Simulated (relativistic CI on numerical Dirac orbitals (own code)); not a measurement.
**Hs102+: sensitivity of the levels to the model**

Base calculation: Dirac-Coulomb-Breit CI, KLI orbitals optimised for each configuration, a model potential for QED, unscaled Slater integrals.

CI space (outside the closed core 1s2): 2s²2p², 2s2p³, 2p⁴, 2s²2p3s, 2s²2p3p, 2s²2p3d, 2p³3s, 2p³3p, 2s2p²3s, 2p³3d, 2s2p²3p, 2s²2p4s, 2s²2p4p, 2s2p²3d, 2s²2p4d, 2s²3s². Levels of other configurations are missing.

The lowest level and the first level of each name with at least 55 % of one term (blank where a level has no safe partner in the second run):

```tsv
Level	Base (eV)	Shift (eV)
2s²2p² ³P0	0.0	0.0
2s²2p² ³P1	9162.9	-3.6
2s²2p² ¹D2	9173.8	-3.6
2s²2p² ³P2	18446.0	+4.3
2s²2p² ¹S0	18560.0	+5.5
2s2p³ ³D°3	18906.3	-5.3
2s2p³ ³P°0	19053.1	-5.1
2s2p³ ¹D°2	19086.7	-4.6
2s2p³ ³P°1	19094.4	-5.0
2p⁴ ³P2	19682.8	-13.7
2p⁴ ¹S0	19798.5	-14.8
2s²2p3s ³P°0	27367.9	-2.2
2s²2p3s ³P°1	27369.9	-3.7
2s²2p3p ³D1	27516.4	-3.9
2s²2p3p ³P0	27630.3	-0.1
2s2p²3s ³P0	27989.4	-13.2
2p⁴ ³P1	28921.6	-5.9
2p⁴ ¹D2	28932.6	-5.7
2s²2p3d ³F°2	30371.0	-4.9
2s²2p4s ³P°1	36587.3	-5.9
2s²2p4s ³P°0	36587.7	-6.2
2s²2p4p ³D1	36647.0	-6.3
```

At this charge energies of transitions that change n are usually good to better than 1 %, and those within a shell (Δn = 0) to a few per cent.

(1) One thing was changed in a second run, which moved the levels as shown. Which?
A. one mean potential for all configurations
B. configuration mixing switched off
C. Breit term removed
D. P86 correlation estimate
E. QED terms removed

## Answers

(1) B. Configuration mixing switched off. Without mixing, levels that were pushed by configurations of the same parity and J return to their single-configuration places.

LS names give the leading component of a level, which can be under half, so a name can repeat, a term be missing and a line seem to break the LS rules.

Time and hardware: two timed runs behind this took 1.7 s of wall time each, on one thread (processor not recorded).
